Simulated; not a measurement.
Candidate structures and what became of them. Isotetrasilane, drawn as [SiH3][SiH]([SiH3])[SiH3]. Multiplicity 1 throughout.

Start A:

```xyz
14

Si     0.0019     2.0938    -0.7564
Si     0.0514     0.1600     0.5399
Si     1.9227    -1.1504     0.0903
Si    -1.9466    -1.0239     0.4212
H      1.2205     2.8994    -0.6579
H     -0.1530     1.7509    -2.1727
H     -1.1078     2.9920    -0.4268
H      0.1893     0.6083     1.9477
H      3.1892    -0.4296     0.2431
H      1.8871    -1.6303    -1.2937
H      2.0234    -2.3419     0.9365
H     -1.9827    -2.2055     1.2861
H     -3.1169    -0.2205     0.7869
H     -2.1786    -1.5024    -0.9442
```
Charge 0, spin multiplicity 1.

Level of theory: PBE0-D3(BJ)/def2-TZVP, restricted.

```json
[
 {"": "A", "start": "reference geometry (rough xTB geometry)", "first stationary point": "minimum", "final structure": "same bonds", "point group; torsions Si1-Si2-Si3-H9, Si1-Si2-Si4-H12 (°)": "C3v; 60, 180", "ΔE (kcal/mol)": "0.0"},
 {"": "B", "start": "torsions set: Si1-Si2-Si3-H9 = 0 deg, Si1-Si2-Si4-H12 = 120 deg", "first stationary point": "minimum", "final structure": "same bonds", "point group; torsions Si1-Si2-Si3-H9, Si1-Si2-Si4-H12 (°)": "C3v; 60, 60", "ΔE (kcal/mol)": "0.0"},
 {"": "C", "start": "flat 2D drawing taken as the geometry", "first stationary point": "saddle of order 5 (C2v; mode on H; against the end: Si–Si 2.47 against 2.34 Å; H–Si 1.50/1.51/1.52 against 1.49 Å; sorted bond angles differing by up to 69°)", "final structure": "same bonds", "point group; torsions Si1-Si2-Si3-H9, Si1-Si2-Si4-H12 (°)": "C3v; 60, -180", "ΔE (kcal/mol)": "0.0"},
 {"": "D", "start": "torsions set: Si1-Si2-Si3-H9 = 120 deg, Si1-Si2-Si4-H12 = 60 deg", "first stationary point": "minimum", "final structure": "same bonds", "point group; torsions Si1-Si2-Si3-H9, Si1-Si2-Si4-H12 (°)": "C3v; -180, 60", "ΔE (kcal/mol)": "0.0"},
 {"": "E", "start": "torsions set: Si1-Si2-Si3-H9 = 120 deg, Si1-Si2-Si4-H12 = 180 deg", "first stationary point": "minimum", "final structure": "same bonds", "point group; torsions Si1-Si2-Si3-H9, Si1-Si2-Si4-H12 (°)": "C3v; -180, 180", "ΔE (kcal/mol)": "0.0"}
]
```

A symmetric start tends to keep its symmetry and may stop on a saddle point; such points were followed down their imaginary modes. ΔE is the electronic energy of the final structure above the lowest one found. Bonds are judged by distance (1.2 times the sum of covalent radii, 1.32 for bridging hydrogen, 1.5 where pieces are held stiffly; atoms across a flat four-ring of two O, N, S or halogen bridges, and doubly bridged s-block atoms, are not joined). A few starts can't show that the lowest structure is among them.
